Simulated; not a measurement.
A set of 12 reactions (group exchange), with CCSD(T)/CBS values in kJ/mol:

```json
{"reaction": "`BNCO` + `CC(N)(O)S` → `OBNCO` + `CC(N)S`", "ΔE": "-148.1"}
{"reaction": "`[CH3][AlH][CH2]CCl` + `BO` → `[CH3][AlH][BH]O` + `CCCl`", "ΔE": "38.9"}
{"reaction": "`FC(F)C1CO1` + `C[SiH3]` → `C[SiH2]C(F)F` + `C1CO1`", "ΔE": "17.8"}
{"reaction": "`[GeH3][SiH2][GeH2][GeH3]` + `CCl` → `Cl[CH2][GeH3]` + `[GeH3][SiH2][GeH3]`", "ΔE": "59.7"}
{"reaction": "`CC[SiH](F)Br` + `[CH3][SnH2][SiH3]` → `[CH3][SnH]([CH3])[SiH3]` + `C[SiH](F)Br`", "ΔE": "-40.9"}
{"reaction": "`B[CH]([GaH2])CO` + `C=CNCF` → `BC(=C)NCF` + `OC[CH2][GaH2]`", "ΔE": "34.4"}
{"reaction": "`CCB(O)O` + `F[SiH](Cl)S[SiH2]Cl` → `C[Si@@H](Cl)S[Si@@H](F)Cl` + `CB(O)O`", "ΔE": "-56.8"}
{"reaction": "`C[SiH2]S[SiH3]` + `COC(O)S` → `CO[SiH2]S[SiH3]` + `CC(O)S`", "ΔE": "-104.2"}
{"reaction": "`[BH2][AlH][BH]O` + `CC(F)[SiH3]` → `BC(C)(F)[SiH3]` + `O[BH][AlH2]`", "ΔE": "-34.8"}
{"reaction": "`C[Se][SiH](F)Cl` + `BF` → `C[Se]BF` + `F[SiH2]Cl`", "ΔE": "-12.2"}
{"reaction": "`SC[SiH2][SeH]` + `NC=O` → `N[SiH2][SeH]` + `O=CCS`", "ΔE": "-11.1"}
{"reaction": "`C=CN([SiH3])[SiH2]Cl` + `C[SiH3]` → `C=CC[SiH3]` + `[SiH3]N[SiH2]Cl`", "ΔE": "-21.1"}
```

Gas-phase electronic energies from the program, PBE0-D4/def2-TZVP geometries. CBS: MP2 limit from def2 TZ/QZ plus the TZ coupled-cluster correction, frozen cores. This one scheme is used for every species. Functionals use def2-TZVPP. B3LYP here is the variant with VWN-RPA as its local correlation; programs differ in this. def2 core potentials past Kr. For Br, Ga, Ge, Se, Sn outer-core shells are correlated without core-valence functions, which leaves a few kJ/mol of doubt a bond. Scalar relativity is left out up to krypton. Each species was taken in one conformer, which may not be the lowest. Close contacts that the SMILES don't draw, and that count in the energies: O···Ga 2.13 Å in `B[CH]([GaH2])CO`; Ga···O 2.21 Å in `OC[CH2][GaH2]`.

Q: Give the mean, mean absolute and largest difference (level minus CCSD(T)/CBS, kJ/mol) for: PBE-D4, r2SCAN-D4, B3LYP-D4, ωB97X-V, B2PLYP, PBE, PBE0, HF/def2-TZVPP, MP2/def2-TZVPP, SCS-MP2/def2-TZVPP, CCSD/def2-TZVPP, CCSD(T)/def2-TZVPP, MP2/def2-QZVPP, HF/CBS(def2). (An estimate is asked.)

A: Computed: 
```
             level  mean  mean absolute  largest
            PBE-D4   3.1            6.6     16.4
         r2SCAN-D4   2.1            4.6     10.9
          B3LYP-D4   1.9            3.5      9.4
           ωB97X-V   2.3            3.5      8.7
            B2PLYP   0.0            2.3     -5.2
               PBE   1.9            5.9     18.8
              PBE0   2.2            4.4     14.1
     HF/def2-TZVPP   0.6            7.8     21.8
    MP2/def2-TZVPP   0.4            3.2     -7.9
SCS-MP2/def2-TZVPP   0.3            1.9      4.0
   CCSD/def2-TZVPP   0.7            2.7      5.5
CCSD(T)/def2-TZVPP   1.0            2.2     -5.2
    MP2/def2-QZVPP  -0.3            3.5      8.5
      HF/CBS(def2)   0.1            8.2     21.7
```

The largest T1 diagnostic in the set is 0.016, for `NC=O` (customary mark 0.02).

CCSD(T)/CBS is a level of theory with its own doubt, and the functionals carry their triple-zeta basis error, so these figures describe this set and don't rank the functionals.

Wall times of runs on species here (4 to 14 atoms): PBE-D4/def2-TZVPP single point (47 runs), 0.35 to 6 s each on 2 to 4 threads, plus one NVIDIA H100 GPU for 6 of the runs; r2SCAN-D4/def2-TZVPP single point (47 runs), 0.55 to 10 s each on 2 to 4 threads, plus one NVIDIA H100 GPU for 6 of the runs; wB97X-V/def2-TZVPP single point (47 runs), 0.75 to 16 s each on 2 to 4 threads, plus one NVIDIA H100 GPU for 6 of the runs; MP2/def2-QZVPP single point (39 runs), 3.4 to 44 s each on 2 to 4 threads, plus one NVIDIA H100 GPU for 8 of the runs; PBE0-D4/def2-TZVP relaxation (47 runs), 1.9 s to 4.4 min each on 2 to 4 threads, plus one NVIDIA H100 GPU for 8 of the runs; PBE0-D4/def2-TZVP vibrational analysis (35 runs), 2.1 s to 5.8 min each on 2 to 4 threads, plus one NVIDIA H100 GPU for one of the runs. They ran on various AMD EPYC, Arm Neoverse and Intel Xeon processors (where recorded). Some hosts and some GPUs were shared with other jobs. The program was a development build.
